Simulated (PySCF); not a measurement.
C2H7N2, SMILES [NH]CCN, multiplicity 2.

The structure is a stationary point at PBE0-D3(BJ)/def2-SVP. The isomer is the one that the SMILES or the coordinates give; other isomers of the formula were not compared. Other conformers were not sampled.

These are PySCF with SMD-M06-2X/def2-SVP values and carry that method's errors.

Solvation free energies are E(SMD) − E(gas) at the gas-phase geometry, for 1 M in both phases. In vacuum the dipole moment is 2.38 D.

Task: Rank water, tetrahydrofuran, ethanol by solvation free energy, most negative first.

Result: water (-10.2 kcal/mol), ethanol (-8.0 kcal/mol), tetrahydrofuran (-5.2 kcal/mol)
